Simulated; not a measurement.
Consider the formal exchange of groups at the Sn–F bond: `[CH3][SnH]([F])[SiH3]` + `[AlH3]` → `[CH3][SnH]([AlH2])[SiH3]` + H–F.

Program: an electronic-structure code. Geometries: PBE0-D4/def2-TZVP. ΔE: electronic, gas phase. CCSD(T)/CBS is the MP2 limit (def2-TZVPP, def2-QZVPP) plus CCSD(T) − MP2 in def2-TZVPP, frozen cores. This one scheme is used for every species. DFT in def2-TZVPP. def2 core potentials past Kr. For Sn outer-core shells are correlated without core-valence functions, which leaves a few kJ/mol of doubt a bond.

CCSD(T)/CBS gives +11.3 kJ/mol.

(1) Another level gave +22.8 kJ/mol. Which?
A. PBE0-D4/def2-TZVPP
B. BHLYP-D4/def2-TZVPP
C. PBE0/def2-TZVPP
D. CAM-B3LYP-D4/def2-TZVPP

Largest T1 diagnostic among the species: 0.013.

Answers

(1) B. BHLYP-D4 22.8, PBE0 7.9, CAM-B3LYP-D4 31.9, PBE0-D4 3.9 kJ/mol.

From BLYP to BHLYP (50 % exact exchange), in def2-TZVPP and without D4, ΔE moves by −5.2 kJ/mol. Leaving LDA and LC-ωPBE aside and taking each functional with its dispersion term where it has one, the values, not all of them listed here, spread over 42.9 kJ/mol, from HSE06-D4 to B97M-V. LDA lies −13.7 kJ/mol from PBE without D4.

CCSD(T)/CBS has its own doubt, a few kJ/mol and more with outer-core shells, so smaller differences from it don't rank the levels.

Wall-clock times of runs on species here (2 to 13 atoms): HSE06-D4/def2-TZVPP single point, 0.4 s on 2 threads; CCSD(T)/def2-TZVPP single point (4 runs), 0.25 s to 2.8 min each on 2 to 4 threads. They ran on AMD EPYC 7B13 or Intel Xeon Platinum 8488C (where recorded). Some hosts were shared, so the times are rough. The program was a development build.
